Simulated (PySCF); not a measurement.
H4F2Ga2, singlet, at a GFN2-xTB geometry (such geometries of metal compounds can be far from the true shape), atoms displaced at random by about 0.08 Å a coordinate; B3LYP/STO-3G, gradient by finite differences (PySCF).

The PySCF input:
```python
from pyscf import gto, scf, dft

mol = gto.M(
    atom='''
Ga    1.438845   -0.011118    0.078569
Ga   -1.569840   -0.063412    0.084948
F     0.077853    1.237772    0.111952
H     2.192093    0.148069    1.248566
H     2.188651    0.056339   -1.349287
F    -0.006343   -1.311201    0.024166
H    -2.185189   -0.049774    1.380738
H    -2.176291   -0.013415   -1.279197
''',
    basis='sto-3g',
    charge=0,
    spin=0,
    verbose=4,
)

mf = dft.RKS(mol)
mf.xc = 'b3lyp'
mf.conv_tol = 1e-11
mf.kernel()
scan, done = mf.as_scanner(), []
scan.scf_summary = {}
def energy(d):
    c = mol.atom_coords()
    c[2, 0] += d
    e = scan(mol.set_geom_(c, unit='Bohr', inplace=False))
    done.append(scan.converged)
    return e
h = 1e-3
fd = (energy(h) - energy(-h)) / (2 * h)
print('dE/dx =', fd)
```

The log (banner, timings and long lists left out):

```
PySCF version 2.14.0

[INPUT] verbose = 4
[INPUT] num. atoms = 8
[INPUT] num. electrons = 84
[INPUT] charge = 0
[INPUT] spin (= nelec alpha-beta = 2S) = 0
[INPUT] symmetry False subgroup None
[INPUT] Mole.unit = angstrom
[INPUT] Symbol           X                Y                Z      unit          X                Y                Z       unit  Magmom
[...]
nuclear repulsion = 560.971829984631
number of shells = 26
number of NR pGTOs = 150
number of NR cGTOs = 50
basis = sto-3g
ecp = {}

******** <class 'pyscf.dft.rks.RKS'> ********
method = RKS
initial guess = minao
damping factor = 0
level_shift factor = 0
DIIS = <class 'pyscf.scf.diis.CDIIS'>
diis_start_cycle = 1
diis_space = 8
diis_damp = 0
SCF conv_tol = 1e-11
SCF conv_tol_grad = None
SCF max_cycles = 50
direct_scf = True
direct_scf_tol = 1e-13
XC library pyscf.dft.libxc version 7.1.2
    S. Lehtola, C. Steigemann, M. J. T. Oliveira, and M. A. L. Marques,  SoftwareX 7, 1–5 (2018)
XC functionals = b3lyp
    P. J. Stephens, F. J. Devlin, C. F. Chabalowski, and M. J. Frisch,  J. Phys. Chem. 98, 11623 (1994)
radial grids:
    Treutler-Ahlrichs [JCP 102, 346 (1995); DOI:10.1063/1.469408] (M4) radial grids

becke partition: Becke, JCP 88, 2547 (1988); DOI:10.1063/1.454033
pruning grids: <function nwchem_prune>
grids dens level: 3
symmetrized grids: False
atomic radii adjust function: <function treutler_atomic_radii_adjust>
small_rho_cutoff = 0
Set gradient conv threshold to 3.16228e-06
Initial guess from minao.
tot grids = 109568
init E= -3999.29291878499
[...]
cycle= 1 E= -4003.41901369932  delta_E= -4.13  |g|= 0.668  |ddm|=    3
[...]
cycle= 2 E= -3979.41462767915  delta_E=   24  |g|=   10  |ddm|= 8.87
[...]
cycle= 3 E= -3985.9057226354  delta_E= -6.49  |g|= 9.09  |ddm|=  6.1
[...]
cycle= 4 E= -4000.77733828727  delta_E= -14.9  |g|= 2.85  |ddm|= 5.85
[...]
cycle= 5 E= -4001.69725195328  delta_E= -0.92  |g|= 2.43  |ddm|= 3.22
[...]
cycle= 6 E= -4003.66468866551  delta_E= -1.97  |g|= 0.285  |ddm|= 3.24
[...]
cycle= 7 E= -4003.67259218738  delta_E= -0.0079  |g|= 0.272  |ddm|= 0.794
[...]
cycle= 8 E= -4003.69331592178  delta_E= -0.0207  |g|= 0.109  |ddm|= 0.295
[...]
cycle= 9 E= -4003.69722911004  delta_E= -0.00391  |g|= 0.0352  |ddm|= 0.16
[...]
cycle= 10 E= -4003.6977018511  delta_E= -0.000473  |g|= 0.0065  |ddm|= 0.083
[...]
cycle= 11 E= -4003.69771734269  delta_E= -1.55e-05  |g|= 0.00286  |ddm|= 0.0125
[...]
cycle= 12 E= -4003.69772170935  delta_E= -4.37e-06  |g|= 0.000705  |ddm|= 0.00645
[...]
cycle= 13 E= -4003.69772335146  delta_E= -1.64e-06  |g|= 0.00043  |ddm|= 0.00664
[...]
cycle= 14 E= -4003.69772458943  delta_E= -1.24e-06  |g|= 0.000149  |ddm|= 0.0102
[...]
cycle= 15 E= -4003.6977246667  delta_E= -7.73e-08  |g|= 4.33e-05  |ddm|= 0.00242
[...]
cycle= 16 E= -4003.6977246743  delta_E= -7.6e-09  |g|= 3.56e-05  |ddm|= 0.0007
[...]
cycle= 17 E= -4003.6977246758  delta_E= -1.5e-09  |g|= 1.73e-05  |ddm|= 0.000287
[...]
cycle= 18 E= -4003.69772467611  delta_E= -3.09e-10  |g|= 5.37e-06  |ddm|= 0.00011
[...]
cycle= 19 E= -4003.69772467618  delta_E= -6.82e-11  |g|= 2.05e-06  |ddm|= 5.62e-05
[...]
cycle= 20 E= -4003.69772467618  delta_E= -4.55e-12  |g|= 2.11e-06  |ddm|= 2.34e-05
[...]
Extra cycle  E= -4003.69772467619  delta_E= -3.64e-12  |g|= 5.98e-06  |ddm|= 1.93e-05
converged SCF energy = -4003.69772467619
Create scanner for <class 'pyscf.dft.rks.RKS'>

WARN: Mole.unit (angstrom) is changed to Bohr

New geometry
   1 Ga     1.438845000000  -0.011118000000   0.078569000000 AA    2.719022985700  -0.021009975053   0.148473891881 Bohr
   2 Ga    -1.569840000000  -0.063412000000   0.084948000000 AA   -2.966567659387  -0.119831313011   0.160528454830 Bohr
   3 F      0.078382177211   1.237772000000   0.111952000000 AA    0.148120847976   2.339050084655   0.211558619097 Bohr
   4 H      2.192093000000   0.148069000000   1.248566000000 AA    4.142455409576   0.279809857538   2.359447788444 Bohr
   5 H      2.188651000000   0.056339000000  -1.349287000000 AA    4.135950972255   0.106465280132  -2.549782893436 Bohr
   6 F     -0.006343000000  -1.311201000000   0.024166000000 AA   -0.011986532808  -2.477810784256   0.045667121526 Bohr
   7 H     -2.185189000000  -0.049774000000   1.380738000000 AA   -4.129408740412  -0.094059228124   2.609216669780 Bohr
   8 H     -2.176291000000  -0.013415000000  -1.279197000000 AA   -4.112593957356  -0.025350675961  -2.417331989365 Bohr

******** <class 'pyscf.scf.hf.RKS_Scanner'> ********
method = RKS_Scanner
initial guess = minao
damping factor = 0
level_shift factor = 0
DIIS = <class 'pyscf.scf.diis.CDIIS'>
diis_start_cycle = 1
diis_space = 8
diis_damp = 0
SCF conv_tol = 1e-11
SCF conv_tol_grad = None
SCF max_cycles = 50
direct_scf = True
direct_scf_tol = 1e-13
XC library pyscf.dft.libxc version 7.1.2
    S. Lehtola, C. Steigemann, M. J. T. Oliveira, and M. A. L. Marques,  SoftwareX 7, 1–5 (2018)
XC functionals = b3lyp
    P. J. Stephens, F. J. Devlin, C. F. Chabalowski, and M. J. Frisch,  J. Phys. Chem. 98, 11623 (1994)
radial grids:
    Treutler-Ahlrichs [JCP 102, 346 (1995); DOI:10.1063/1.469408] (M4) radial grids

becke partition: Becke, JCP 88, 2547 (1988); DOI:10.1063/1.454033
pruning grids: <function nwchem_prune>
grids dens level: 3
symmetrized grids: False
atomic radii adjust function: <function treutler_atomic_radii_adjust>
small_rho_cutoff = 0
Set gradient conv threshold to 3.16228e-06
tot grids = 109568
init E= -4003.69769219816
[...]
cycle= 1 E= -4003.6976987394  delta_E= -6.54e-06  |g|= 0.000192  |ddm|= 0.00129
[...]
cycle= 2 E= -4003.69769867833  delta_E= 6.11e-08  |g|= 0.000446  |ddm|= 0.00118
[...]
cycle= 3 E= -4003.69769875164  delta_E= -7.33e-08  |g|= 0.000113  |ddm|= 0.00104
[...]
cycle= 4 E= -4003.69769875668  delta_E= -5.04e-09  |g|= 2.57e-05  |ddm|= 0.000243
[...]
cycle= 5 E= -4003.69769875697  delta_E= -2.87e-10  |g|= 1.81e-05  |ddm|= 9.22e-05
[...]
cycle= 6 E= -4003.69769875712  delta_E= -1.46e-10  |g|= 7.93e-06  |ddm|= 5.29e-05
[...]
cycle= 7 E= -4003.69769875715  delta_E= -3.37e-11  |g|= 4.06e-06  |ddm|= 3.7e-05
[...]
cycle= 8 E= -4003.69769875717  delta_E= -1.46e-11  |g|= 7.13e-07  |ddm|= 2.32e-05
[...]
cycle= 9 E= -4003.69769875718  delta_E= -1e-11  |g|= 3.13e-07  |ddm|= 1.05e-05
[...]
cycle= 10 E= -4003.69769875718  delta_E= -4.55e-12  |g|= 9.23e-08  |ddm|= 3.94e-06
[...]
Extra cycle  E= -4003.69769875717  delta_E= 1.46e-11  |g|= 6.5e-08  |ddm|= 1.04e-06
converged SCF energy = -4003.69769875717

WARN: Mole.unit (angstrom) is changed to Bohr

New geometry
   1 Ga     1.438845000000  -0.011118000000   0.078569000000 AA    2.719022985700  -0.021009975053   0.148473891881 Bohr
   2 Ga    -1.569840000000  -0.063412000000   0.084948000000 AA   -2.966567659387  -0.119831313011   0.160528454830 Bohr
   3 F      0.077323822789   1.237772000000   0.111952000000 AA    0.146120847976   2.339050084655   0.211558619097 Bohr
   4 H      2.192093000000   0.148069000000   1.248566000000 AA    4.142455409576   0.279809857538   2.359447788444 Bohr
   5 H      2.188651000000   0.056339000000  -1.349287000000 AA    4.135950972255   0.106465280132  -2.549782893436 Bohr
   6 F     -0.006343000000  -1.311201000000   0.024166000000 AA   -0.011986532808  -2.477810784256   0.045667121526 Bohr
   7 H     -2.185189000000  -0.049774000000   1.380738000000 AA   -4.129408740412  -0.094059228124   2.609216669780 Bohr
   8 H     -2.176291000000  -0.013415000000  -1.279197000000 AA   -4.112593957356  -0.025350675961  -2.417331989365 Bohr

******** <class 'pyscf.scf.hf.RKS_Scanner'> ********
method = RKS_Scanner
initial guess = minao
damping factor = 0
level_shift factor = 0
DIIS = <class 'pyscf.scf.diis.CDIIS'>
diis_start_cycle = 1
diis_space = 8
diis_damp = 0
SCF conv_tol = 1e-11
SCF conv_tol_grad = None
SCF max_cycles = 50
direct_scf = True
direct_scf_tol = 1e-13
XC library pyscf.dft.libxc version 7.1.2
    S. Lehtola, C. Steigemann, M. J. T. Oliveira, and M. A. L. Marques,  SoftwareX 7, 1–5 (2018)
XC functionals = b3lyp
    P. J. Stephens, F. J. Devlin, C. F. Chabalowski, and M. J. Frisch,  J. Phys. Chem. 98, 11623 (1994)
radial grids:
    Treutler-Ahlrichs [JCP 102, 346 (1995); DOI:10.1063/1.469408] (M4) radial grids

becke partition: Becke, JCP 88, 2547 (1988); DOI:10.1063/1.454033
pruning grids: <function nwchem_prune>
grids dens level: 3
symmetrized grids: False
atomic radii adjust function: <function treutler_atomic_radii_adjust>
small_rho_cutoff = 0
Set gradient conv threshold to 3.16228e-06
tot grids = 109568
init E= -4003.69776370227
[...]
cycle= 1 E= -4003.69775045032  delta_E= 1.33e-05  |g|= 0.000359  |ddm|= 0.00255
[...]
cycle= 2 E= -4003.69775027387  delta_E= 1.76e-07  |g|= 0.000779  |ddm|= 0.00208
[...]
cycle= 3 E= -4003.69775049235  delta_E= -2.18e-07  |g|= 0.000226  |ddm|= 0.00184
[...]
cycle= 4 E= -4003.69775051236  delta_E= -2e-08  |g|= 5.18e-05  |ddm|= 0.000496
[...]
cycle= 5 E= -4003.69775051359  delta_E= -1.23e-09  |g|= 3.57e-05  |ddm|= 0.000185
[...]
cycle= 6 E= -4003.69775051411  delta_E= -5.18e-10  |g|= 1.58e-05  |ddm|= 0.000105
[...]
cycle= 7 E= -4003.6977505143  delta_E= -1.89e-10  |g|= 8.21e-06  |ddm|= 7.4e-05
[...]
cycle= 8 E= -4003.69775051437  delta_E= -6.82e-11  |g|= 1.42e-06  |ddm|= 4.65e-05
[...]
cycle= 9 E= -4003.69775051438  delta_E= -8.19e-12  |g|= 6.24e-07  |ddm|= 2.08e-05
[...]
Extra cycle  E= -4003.69775051437  delta_E= 2.73e-12  |g|= 1.42e-06  |ddm|= 6.34e-06
converged SCF energy = -4003.69775051437
dE/dx = 0.02587860308267409
```
